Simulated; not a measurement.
Born–Oppenheimer molecular dynamics of H11N3OSi (16 atoms, charge 0, multiplicity 1). It starts from a rough guess of a transition structure, not a stationary point.

All numbers below come from UKS PBE0/STO-3G.

```yaml
ensemble: NVE (velocity Verlet)
time_step: 0.5 fs
steps_asked: 150
starting_velocities_drawn_for: 1000 K
seed: 727861
```

Frames 0.5 fs apart, positions in Å, forces in eV/Å.

Velocities at 5 fs (Å/ps):

```
Si -0.50 -2.04 -9.42
O -3.65 -2.99 3.69
H 11.49 6.80 -3.34
H -20.51 -31.76 -14.80
N -4.62 0.14 -5.20
H -2.19 7.72 13.78
N -1.37 -0.17 2.98
H 1.78 -11.36 17.32
N 4.58 9.01 15.55
H -3.50 -36.26 14.27
H 15.81 -2.82 -28.74
H 9.00 1.83 28.10
H 45.75 15.06 -3.23
H 19.87 -15.23 10.50
H 15.13 5.71 -3.76
H -1.38 39.97 -11.37
```

```xyz
16
Properties=species:S:1:pos:R:3:forces:R:3 time_fs=5 energy_less_start_eV=0.783 T=573
Si 0.489 0.529 1.231 2.67 -1.13 -3.93
O 0.596 1.186 -0.682 2.40 -2.36 -0.36
H 0.468 -0.023 2.542 -0.43 -0.43 0.83
H 1.982 0.935 1.211 -1.64 -0.20 0.37
N -1.060 1.280 1.205 0.71 -0.25 0.44
H -0.054 -1.542 -0.805 -1.19 2.67 0.68
N 0.413 -1.404 0.411 1.97 -0.79 -0.61
H -0.066 0.372 -1.339 -0.27 -0.13 -0.24
N -0.597 -0.668 -1.871 0.42 -1.53 -1.98
H 1.603 0.878 -1.037 -3.31 1.12 1.39
H -1.455 1.402 2.178 -0.24 0.85 -1.45
H -1.175 2.010 0.454 -0.57 -0.20 1.41
H -0.046 -2.041 1.165 0.69 0.62 -1.27
H 1.441 -1.847 0.258 -2.48 1.19 1.04
H -1.664 -0.643 -2.118 1.59 0.10 1.17
H -0.224 -0.852 -2.911 -0.32 0.46 2.52
16
Properties=species:S:1:pos:R:3:forces:R:3 time_fs=5.5 energy_less_start_eV=0.696 T=620
Si 0.488 0.528 1.226 2.40 -1.21 -3.83
O 0.595 1.184 -0.680 2.45 -2.40 -0.29
H 0.474 -0.020 2.542 -0.46 -0.41 0.78
H 1.970 0.919 1.204 -1.38 -0.10 0.38
N -1.063 1.280 1.203 1.10 -0.72 0.23
H -0.056 -1.535 -0.798 -1.14 2.57 0.63
N 0.412 -1.404 0.412 2.62 -0.54 -0.99
H -0.066 0.366 -1.331 -0.34 -0.02 -0.27
N -0.595 -0.664 -1.863 0.54 -1.61 -2.29
H 1.597 0.862 -1.028 -3.25 1.20 1.33
H -1.447 1.402 2.162 -0.52 0.92 -0.76
H -1.171 2.010 0.470 -0.63 0.18 0.96
H -0.022 -2.033 1.162 0.24 0.22 -0.79
H 1.448 -1.853 0.264 -2.71 1.38 0.95
H -1.654 -0.640 -2.119 1.36 0.13 1.23
H -0.225 -0.831 -2.913 -0.29 0.41 2.73
16
Properties=species:S:1:pos:R:3:forces:R:3 time_fs=6 energy_less_start_eV=0.545 T=703
Si 0.488 0.527 1.221 2.04 -1.32 -3.67
O 0.593 1.182 -0.679 2.24 -2.37 -0.13
H 0.478 -0.018 2.543 -0.49 -0.37 0.67
H 1.955 0.902 1.198 -1.05 0.02 0.37
N -1.065 1.279 1.200 1.51 -1.24 -0.03
H -0.061 -1.522 -0.789 -1.07 2.41 0.56
N 0.412 -1.405 0.413 3.09 -0.10 -1.41
H -0.066 0.360 -1.323 -0.40 0.09 -0.30
N -0.592 -0.659 -1.856 0.73 -1.63 -2.36
H 1.583 0.848 -1.016 -2.93 1.20 1.20
H -1.441 1.404 2.144 -0.82 0.97 0.05
H -1.169 2.012 0.488 -0.68 0.62 0.43
H 0.002 -2.024 1.157 -0.26 -0.24 -0.20
H 1.449 -1.856 0.273 -2.73 1.48 0.81
H -1.641 -0.637 -2.116 1.00 0.17 1.25
H -0.227 -0.809 -2.909 -0.19 0.31 2.76
16
Properties=species:S:1:pos:R:3:forces:R:3 time_fs=6.5 energy_less_start_eV=0.360 T=803
Si 0.489 0.526 1.215 1.60 -1.47 -3.44
O 0.592 1.179 -0.677 1.75 -2.25 0.10
H 0.481 -0.018 2.546 -0.52 -0.31 0.51
H 1.937 0.886 1.193 -0.64 0.15 0.37
N -1.067 1.279 1.198 1.89 -1.75 -0.32
H -0.069 -1.503 -0.778 -0.97 2.21 0.46
N 0.413 -1.405 0.414 3.35 0.48 -1.80
H -0.067 0.355 -1.316 -0.45 0.21 -0.31
N -0.590 -0.656 -1.849 0.97 -1.59 -2.20
H 1.563 0.837 -1.001 -2.35 1.09 0.96
H -1.437 1.408 2.126 -1.11 1.01 0.89
H -1.168 2.014 0.507 -0.71 1.07 -0.11
H 0.026 -2.015 1.151 -0.77 -0.72 0.43
H 1.443 -1.855 0.284 -2.53 1.49 0.61
H -1.626 -0.633 -2.111 0.52 0.20 1.23
H -0.229 -0.787 -2.899 -0.03 0.18 2.60
16
Properties=species:S:1:pos:R:3:forces:R:3 time_fs=7 energy_less_start_eV=0.174 T=905
Si 0.489 0.524 1.209 1.07 -1.63 -3.16
O 0.592 1.177 -0.675 0.95 -2.01 0.44
H 0.482 -0.017 2.550 -0.54 -0.24 0.31
H 1.917 0.870 1.189 -0.15 0.29 0.35
N -1.068 1.279 1.195 2.15 -2.16 -0.56
H -0.079 -1.478 -0.766 -0.85 1.96 0.33
N 0.414 -1.405 0.415 3.31 1.12 -2.09
H -0.069 0.349 -1.310 -0.48 0.33 -0.30
N -0.587 -0.652 -1.843 1.23 -1.49 -1.80
H 1.537 0.828 -0.984 -1.45 0.86 0.64
H -1.435 1.414 2.111 -1.34 1.01 1.63
H -1.169 2.019 0.525 -0.71 1.45 -0.58
H 0.047 -2.009 1.147 -1.24 -1.14 1.01
H 1.431 -1.851 0.296 -2.10 1.41 0.37
H -1.610 -0.629 -2.102 -0.06 0.22 1.17
H -0.231 -0.764 -2.882 0.19 0.03 2.25
16
Properties=species:S:1:pos:R:3:forces:R:3 time_fs=7.5 energy_less_start_eV=0.016 T=992
Si 0.490 0.523 1.203 0.50 -1.81 -2.84
O 0.591 1.174 -0.673 -0.17 -1.64 0.86
H 0.483 -0.018 2.554 -0.55 -0.16 0.10
H 1.897 0.855 1.185 0.38 0.43 0.33
N -1.069 1.278 1.192 2.23 -2.37 -0.70
H -0.091 -1.450 -0.754 -0.69 1.66 0.18
N 0.415 -1.405 0.415 2.90 1.73 -2.15
H -0.073 0.345 -1.304 -0.50 0.45 -0.29
N -0.584 -0.649 -1.837 1.46 -1.34 -1.16
H 1.507 0.822 -0.965 -0.23 0.49 0.21
H -1.436 1.423 2.099 -1.43 0.97 2.09
H -1.171 2.028 0.543 -0.66 1.68 -0.91
H 0.066 -2.005 1.145 -1.60 -1.40 1.42
H 1.413 -1.843 0.309 -1.41 1.21 0.09
H -1.594 -0.625 -2.091 -0.68 0.24 1.08
H -0.233 -0.742 -2.860 0.46 -0.15 1.69
16
Properties=species:S:1:pos:R:3:forces:R:3 time_fs=8 energy_less_start_eV=-0.086 T=1047
Si 0.490 0.521 1.197 -0.09 -1.98 -2.49
O 0.591 1.170 -0.671 -1.56 -1.12 1.34
H 0.482 -0.018 2.559 -0.56 -0.08 -0.11
H 1.878 0.841 1.183 0.94 0.57 0.31
N -1.070 1.276 1.190 2.07 -2.28 -0.68
H -0.105 -1.417 -0.741 -0.52 1.32 0.02
N 0.417 -1.405 0.415 2.06 2.26 -1.91
H -0.077 0.342 -1.300 -0.50 0.56 -0.26
N -0.581 -0.646 -1.831 1.59 -1.15 -0.30
H 1.477 0.817 -0.946 1.26 -0.02 -0.29
H -1.441 1.435 2.092 -1.36 0.85 2.19
H -1.176 2.041 0.558 -0.57 1.67 -1.04
H 0.081 -2.005 1.146 -1.82 -1.43 1.55
H 1.393 -1.833 0.322 -0.45 0.89 -0.23
H -1.579 -0.619 -2.077 -1.28 0.26 0.97
H -0.234 -0.719 -2.834 0.78 -0.32 0.93
16
Properties=species:S:1:pos:R:3:forces:R:3 time_fs=8.5 energy_less_start_eV=-0.112 T=1062
Si 0.491 0.519 1.190 -0.64 -2.13 -2.10
O 0.590 1.167 -0.669 -3.02 -0.51 1.82
H 0.480 -0.019 2.564 -0.55 0.00 -0.32
H 1.861 0.828 1.181 1.48 0.69 0.28
N -1.070 1.274 1.187 1.67 -1.86 -0.50
H -0.120 -1.381 -0.728 -0.31 0.94 -0.15
N 0.420 -1.404 0.415 0.82 2.66 -1.35
H -0.083 0.340 -1.295 -0.48 0.67 -0.23
N -0.578 -0.643 -1.825 1.53 -0.94 0.72
H 1.450 0.811 -0.928 2.81 -0.61 -0.79
H -1.449 1.448 2.090 -1.12 0.66 1.91
H -1.181 2.057 0.571 -0.43 1.42 -0.97
H 0.092 -2.008 1.151 -1.87 -1.22 1.38
H 1.371 -1.820 0.335 0.74 0.46 -0.54
H -1.568 -0.613 -2.061 -1.75 0.26 0.85
H -0.233 -0.698 -2.806 1.13 -0.49 -0.01
16
Properties=species:S:1:pos:R:3:forces:R:3 time_fs=9 energy_less_start_eV=-0.071 T=1040
Si 0.491 0.517 1.184 -1.10 -2.25 -1.69
O 0.589 1.163 -0.667 -4.19 0.04 2.18
H 0.476 -0.020 2.568 -0.54 0.07 -0.50
H 1.848 0.817 1.180 1.93 0.79 0.26
N -1.070 1.272 1.184 1.06 -1.15 -0.18
H -0.136 -1.342 -0.716 -0.09 0.52 -0.32
N 0.422 -1.403 0.415 -0.69 2.94 -0.56
H -0.090 0.339 -1.292 -0.42 0.76 -0.20
N -0.574 -0.640 -1.819 1.23 -0.71 1.78
H 1.430 0.805 -0.911 4.07 -1.13 -1.19
H -1.460 1.463 2.094 -0.74 0.40 1.34
H -1.188 2.078 0.581 -0.26 0.96 -0.75
H 0.098 -2.014 1.160 -1.78 -0.80 0.95
H 1.351 -1.807 0.346 2.04 -0.05 -0.83
H -1.560 -0.607 -2.043 -2.00 0.26 0.74
H -0.229 -0.677 -2.777 1.48 -0.64 -1.02
16
Properties=species:S:1:pos:R:3:forces:R:3 time_fs=9.5 energy_less_start_eV=-0.006 T=1007
Si 0.491 0.515 1.177 -1.40 -2.34 -1.27
O 0.587 1.160 -0.664 -4.68 0.38 2.32
H 0.471 -0.021 2.571 -0.52 0.13 -0.66
H 1.839 0.807 1.179 2.26 0.86 0.23
N -1.070 1.270 1.181 0.34 -0.26 0.18
H -0.152 -1.303 -0.704 0.14 0.08 -0.49
N 0.425 -1.401 0.414 -2.21 3.07 0.32
H -0.098 0.341 -1.288 -0.35 0.83 -0.16
N -0.570 -0.638 -1.812 0.68 -0.49 2.73
H 1.419 0.795 -0.897 4.63 -1.39 -1.39
H -1.473 1.479 2.100 -0.28 0.09 0.63
H -1.196 2.100 0.590 -0.06 0.36 -0.45
H 0.100 -2.022 1.170 -1.57 -0.27 0.37
H 1.337 -1.793 0.356 3.24 -0.53 -1.05
H -1.558 -0.600 -2.023 -1.98 0.24 0.63
H -0.222 -0.658 -2.752 1.76 -0.74 -1.94
16
Properties=species:S:1:pos:R:3:forces:R:3 time_fs=10 energy_less_start_eV=0.022 T=992
Si 0.492 0.512 1.170 -1.51 -2.38 -0.85
O 0.584 1.156 -0.661 -4.26 0.39 2.20
H 0.465 -0.021 2.572 -0.50 0.18 -0.78
H 1.836 0.800 1.179 2.40 0.88 0.22
N -1.070 1.268 1.178 -0.40 0.70 0.54
H -0.168 -1.263 -0.693 0.37 -0.36 -0.64
N 0.427 -1.399 0.413 -3.36 3.02 1.15
H -0.107 0.344 -1.286 -0.25 0.87 -0.13
N -0.566 -0.635 -1.806 -0.03 -0.27 3.34
H 1.419 0.783 -0.887 4.29 -1.28 -1.34
H -1.486 1.495 2.107 0.17 -0.24 -0.09
H -1.203 2.123 0.597 0.14 -0.28 -0.15
H 0.098 -2.030 1.182 -1.30 0.26 -0.25
H 1.329 -1.781 0.363 4.02 -0.86 -1.17
H -1.560 -0.592 -2.002 -1.68 0.19 0.53
H -0.210 -0.641 -2.730 1.90 -0.82 -2.56
16
Properties=species:S:1:pos:R:3:forces:R:3 time_fs=10.5 energy_less_start_eV=-0.010 T=1009
Si 0.492 0.510 1.163 -1.42 -2.38 -0.43
O 0.581 1.153 -0.657 -3.08 0.10 1.87
H 0.458 -0.021 2.571 -0.47 0.21 -0.87
H 1.839 0.795 1.179 2.34 0.86 0.20
N -1.070 1.266 1.175 -1.10 1.61 0.83
H -0.183 -1.224 -0.684 0.59 -0.80 -0.77
N 0.429 -1.396 0.413 -3.87 2.75 1.83
H -0.116 0.350 -1.283 -0.13 0.88 -0.12
N -0.562 -0.633 -1.798 -0.77 -0.04 3.47
H 1.430 0.767 -0.880 3.17 -0.83 -1.10
H -1.499 1.510 2.115 0.59 -0.56 -0.70
H -1.210 2.146 0.604 0.33 -0.88 0.10
H 0.093 -2.038 1.193 -0.99 0.74 -0.82
H 1.332 -1.770 0.367 4.13 -0.94 -1.21
H -1.566 -0.584 -1.979 -1.16 0.13 0.41
H -0.194 -0.626 -2.715 1.83 -0.86 -2.71
```

Of the whole run (75 fs, mean temperature of the second half 808 K): The conserved energy stayed within 0.68 meV per atom of its start (net change 0.53 meV per atom), so the integration is sound. A run of 0.075 ps of so small a system gives no equilibrium averages. The orbitals were unrestricted but ended closed-shell. Limits of this set-up: minimal basis.

Run time: 11 min on 1 thread of Arm Neoverse V2, with other jobs on the host, peak memory 0.15 GiB.
